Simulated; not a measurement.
An input meant for B₇H₁₃ (charge 0, singlet).

```yaml
crystal:
  periodic: [false, false, false]
  atoms:
    - {symbol: B, position_ang: [0.159850, 0.743667, -0.303273]}
    - {symbol: B, position_ang: [-0.485750, -1.025279, 0.021329]}
    - {symbol: B, position_ang: [-0.743973, 0.150995, -0.245940]}
    - {symbol: B, position_ang: [0.979584, 0.015748, -0.121001]}
    - {symbol: B, position_ang: [0.154323, -0.438329, -0.619257]}
    - {symbol: B, position_ang: [0.642782, -1.079880, 0.205306]}
    - {symbol: B, position_ang: [-0.634917, 0.955843, 0.540938]}
    - {symbol: H, position_ang: [1.086536, -1.533667, 0.202999]}
    - {symbol: H, position_ang: [-1.330828, 1.696879, 0.329211]}
    - {symbol: H, position_ang: [1.643500, 0.029824, -0.375800]}
    - {symbol: H, position_ang: [-1.016359, -1.472988, -0.095834]}
    - {symbol: H, position_ang: [0.010306, 1.577601, 0.385598]}
    - {symbol: H, position_ang: [-1.297213, 0.167584, -0.703996]}
    - {symbol: H, position_ang: [0.220314, -0.559953, -1.528507]}
    - {symbol: H, position_ang: [-0.054010, -1.143418, 0.826216]}
    - {symbol: H, position_ang: [0.841173, 0.685582, 0.222235]}
    - {symbol: H, position_ang: [-0.639673, 0.822061, 1.329779]}
    - {symbol: H, position_ang: [0.305741, 1.366206, -0.826198]}
    - {symbol: H, position_ang: [1.140453, -0.427055, 0.600328]}
    - {symbol: H, position_ang: [-0.939757, -0.317173, 0.441725]}
basis:
  gaussian: {orbitals: aug-cc-pVDZ, nuclear_model: gaussian}
hamiltonian: {xc: {name: PBE}, dispersion: d4}
scf: {omitted_lower_state_checks: [starts]}
```

```sh
$ dft run in.yaml --threads 4 --pin off --events-out ev --progress --plain --max-ram 4787MiB
```

Output, abridged:

```
Functional definition: PBE
  name "PBE"
  cite "Perdew, Burke & Ernzerhof, Phys. Rev. Lett. 77, 3865 (1996) doi:10.1103/PhysRevLett.77.3865"
  parent pbe
  parameter kappa = 0.804
  parameter beta = 0.06672455060314922
  exchange = pbe_x(kappa = kappa, mu = beta*pi^2/3)
  correlation = pbe_c(beta = beta)
these checks for a lower state are left out or cut short: starts
2233 factors; their error is unknown
mean field evaluation 1: about -4692.0903 eV, gradient 2.4e2 eV
mean field evaluation 2: about -3424.9435 eV, gradient 5.5e2 eV
mean field evaluation 4: about -4802.9210 eV, gradient 1.7e1 eV
mean field evaluation 8: about -4803.4912 eV, gradient 4.5e-1 eV
mean field evaluation 16: about -4803.4379 eV, gradient 6.0e-4 eV
a density is far from that of the atoms, so the factors are made again for it
2635 factors; integrals over basis functions are off by at most 6.5e-5 eV
mean field -4803.43785430 eV, -176.5230852584 hartree, gradient 1.6e-5 eV, S^2 0.000000; 0 other end points of the search recorded, 1 dependent functions left out
reference -4803.43803575 eV, -176.5230919264 hartree; 24, 24 occupied and 253, 253 virtual orbitals, 2635 factors
Total energy: -4804.09565549 eV, -176.5472590062 hartree
Checks for a lower state left out: starts
```

In this input the geometry is squeezed to about two thirds of its size. The run converged. The result belongs to that input, not to the species as meant.

Time and hardware: the calculation behind this (20 atoms in its input) took 17 s (wall time) on 4 threads of Arm Neoverse V1. The host was shared with other jobs. The program was a development build.
